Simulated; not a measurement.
Reactions of CH6BFGe (`C[BH][GeH2][F]`).

Gas-phase electronic energies from the program, PBE0-D4/def2-TZVP geometries. CCSD(T)/CBS adds triple-zeta CCSD(T) − MP2 to the extrapolated MP2 energy (def2 sets, frozen cores). This one scheme is used for every species. Functionals use def2-TZVPP. For Ga, Ge, Se outer-core shells are correlated without core-valence functions, which leaves a few kJ/mol of doubt a bond. Scalar relativity is left out up to krypton. One conformer a species, not always the lowest.

```tsv
reaction	CCSD(T)/CBS(def2) (kJ/mol)
`C[BH][GeH2][F]` + `Cl[SiH](Cl)[O][GeH3]` → `C[BH][GeH2][Cl]` + `F[SiH](Cl)[O][GeH3]`	-76
`C[BH][GeH2][F]` + `OCF` → `O[CH](F)[GeH2][F]` + `BC`	?
`C[BH][GeH2][F]` + H₂O → `[OH][GeH2][F]` + `BC`	-43
`C[BH][GeH2][F]` + `C[Si](C)(Cl)C#N` → `C[BH][GeH2][CH3]` + `C[Si](F)(Cl)C#N`	-61
`C[BH][GeH2][F]` + `CC(F)Cl` → `C[CH](Cl)[GeH2][F]` + `CBF`	-218
`C[BH][GeH2][F]` + `OC=[Se]` → `CBOC=[Se]` + `[F][GeH3]`	-132
`C[BH][GeH2][F]` + `CNC` → `CBN(C)C` + `[F][GeH3]`	?
`C[BH][GeH2][F]` + `B[O][GaH2]` → `C[BH][GaH2]` + `B[O][GeH2][F]`	33
```

(1) Fill in the missing values. (Best estimate.)

Largest T1 diagnostic: 0.017, for `CBOC=[Se]`.

Answers

(1) Computed: `C[BH][GeH2][F]` + `OCF` → `O[CH](F)[GeH2][F]` + `BC`: +31.9 kJ/mol; `C[BH][GeH2][F]` + `CNC` → `CBN(C)C` + `[F][GeH3]`: -157.6 kJ/mol.

Wall times of runs on species here (3 to 15 atoms): PBE0-D4/def2-TZVPP single point (23 runs), 0.2 to 6.5 s each on 2 to 4 threads; PBE0-D4/def2-TZVP vibrational analysis (17 runs), 0.8 s to 4.1 min each on 2 to 4 threads, plus one NVIDIA H100 GPU for 2 of the runs. They ran on various AMD EPYC, Arm Neoverse and Intel Xeon processors (where recorded). Some hosts and some GPUs were shared, and the program was a development build.
